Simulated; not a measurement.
The numbers below are computed, except where a source is named.
Species: Ac. Configuration: [Rn] 6d1 7s2.

Level of theory: Dirac Kohn-Sham, LDA (Slater exchange, Perdew-Wang correlation), spin-unpolarised, spherical densities, point nucleus; open shells are shared between the two j in proportion to 2j + 1; speed of light set to 685.18 atomic units (5 times the physical value, a model run) (a radial shooting solver on a logarithmic mesh with Libxc functionals).

Energy parts (eV):
| part | energy |
|---|---|
| total | -647141.65 |
| kinetic | 650550.38 |
| electron-nucleus | -1539146.78 |
| Hartree | 252440.36 |
| exchange-correlation | -10985.62 |

Orbitals (lengths in bohr, moments of r in powers of bohr; r(max) is where P^2 peaks):
orbital  occ.  eigenvalue (eV)   <1/r>      <r^2>   r(max)      <r>  small-component weight
1s1/2       2        -94102.33   89.15  0.0003824  0.01119  0.01691                4.18e-03
2s1/2       2        -16235.09   21.15   0.005880  0.06078  0.07082                9.38e-04
2p1/2       2        -15689.54   21.19   0.004312  0.04694  0.05967                9.43e-04
2p3/2       4        -15592.62   21.01   0.004358  0.04724  0.06002                9.38e-04
3s1/2       2        -4036.534   8.276    0.03572   0.1649   0.1771                3.23e-04
3p1/2       2        -3771.560   8.240    0.03262   0.1545   0.1680                3.22e-04
3p3/2       4        -3749.838   8.193    0.03286   0.1551   0.1686                3.20e-04
3d3/2       4        -3255.672   8.139    0.02494   0.1210   0.1463                3.17e-04
3d5/2       6        -3249.722   8.125    0.02500   0.1211   0.1465                3.17e-04
4s1/2       2        -991.0361   3.711     0.1633   0.3617   0.3810                1.14e-04
4p1/2       2        -870.5921   3.632     0.1645   0.3586   0.3811                1.10e-04
4p3/2       4        -865.1046   3.615     0.1656   0.3598   0.3823                1.09e-04
4d3/2       4        -641.7440   3.458     0.1662   0.3479   0.3804                1.02e-04
4d5/2       6        -640.3845   3.453     0.1666   0.3483   0.3808                1.02e-04
4f5/2       6        -333.0378   3.198     0.1624   0.2981   0.3721                8.87e-05
4f7/2       8        -332.6605   3.196     0.1626   0.2982   0.3723                8.86e-05
5s1/2       2        -211.4254   1.691     0.7133   0.7543   0.7993                3.49e-05
5p1/2       2        -166.2688   1.599     0.7874   0.7809   0.8379                3.17e-05
5p3/2       4        -165.0223   1.592     0.7926   0.7834   0.8407                3.15e-05
5d3/2       4         -87.5608   1.382      1.027   0.8543   0.9514                2.45e-05
5d5/2       6         -87.3133   1.380      1.030   0.8552   0.9525                2.45e-05
6s1/2       2         -32.7998  0.7220      3.572    1.634    1.789                8.03e-06
6p1/2       2         -20.3995  0.6349      4.598    1.800    2.022                6.27e-06
6p3/2       4         -20.1985  0.6321      4.635    1.807    2.030                6.22e-06
6d3/2     0.4          -3.7063  0.4070      11.78    2.475    3.165                2.56e-06
6d5/2     0.6          -3.6869  0.4062      11.83    2.479    3.171                2.55e-06
7s1/2       2          -3.4624  0.2589      25.92    4.174    4.800                1.07e-06

The highest occupied level is 7s1/2 at -3.462 eV. The density falls to 0.001 e/bohr^3 at r = 5.68 bohr.

The run behind this took 0.21 s of wall time on one thread (processor not recorded).
